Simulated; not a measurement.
Fm LIX, configuration [Kr] 4d6.

Method: scalar-relativistic Kohn-Sham, BLYP, spin-polarised, spherical densities, finite nucleus; open shells are filled with parallel spins first (spin-orbit coupling, left out, can overturn this in heavy ions); Fermi nuclear charge, rms radius 5.89 fm (estimated from 0.836 A^(1/3) + 0.57 fm); computed with a radial shooting solver on a logarithmic mesh with Libxc functionals.

Energy parts (eV):
total: -872978.50
kinetic: 1081689.09
electron-nucleus: -2107391.28
Hartree: 164094.39
exchange-correlation: -11370.70

Orbitals (lengths in bohr, moments of r in powers of bohr):
orbital  occ.  eigenvalue (eV)       <r^4>      <r>
1s up       1        -145794.1   1.239e-07  0.01200
1s down     1        -145794.0   1.239e-07  0.01200
2s up       1        -30771.80  0.00001620  0.05030
2s down     1        -30765.26  0.00001619  0.05030
2p up       3        -25369.91  0.00001618  0.04808
2p down     3        -25364.08  0.00001618  0.04808
3s up       1        -10272.38   0.0005464   0.1290
3s down     1        -10268.96   0.0005455   0.1290
3p up       3        -8788.663   0.0006851   0.1346
3p down     3        -8784.902   0.0006834   0.1346
3d up       5        -7692.402   0.0005225   0.1226
3d down     5        -7686.721   0.0005216   0.1226
4s up       1        -4710.597    0.008172   0.2608
4s down     1        -4694.926    0.008181   0.2608
4p up       3        -4175.005     0.01068   0.2773
4p down     3        -4159.600     0.01071   0.2774
4d up       5        -3740.282     0.01109   0.2761
4d down     1        -3724.784     0.01113   0.2763
5s up       0        -2679.183     0.06908   0.4505
5s down     0        -2671.754     0.06982   0.4516
5p up       0        -2440.348     0.08960   0.4793
5p down     0        -2434.088     0.09074   0.4809

The highest occupied level is 4d down at -3724.8 eV. The electron density at the nucleus is 1.368e+07 e/bohr^3 (large components only). The density falls to 0.001 e/bohr^3 at r = 0.78 bohr. Summed over all electrons, <r^2> = 1.562 bohr^2, which gives a Langevin (diamagnetic) susceptibility term of -1.24 x 10^-6 cm^3/mol. The spin density at the nucleus is -248.8 e/bohr^3 (1s -25.9, 2s -246.3, 3s 34.0, 4s -10.5). For comparison, the ionisation energy in NIST's Atomic Spectra Database is 3730 eV (theoretical). In exact Kohn-Sham theory the highest level is minus the ionisation energy, but local and semilocal functionals leave it too shallow, through self-interaction and a potential that decays too fast; potentials with the right tail come closer. Spin moment in Bohr magnetons: 4.

The calculation behind this took 0.28 s of wall time on one thread (processor not recorded).
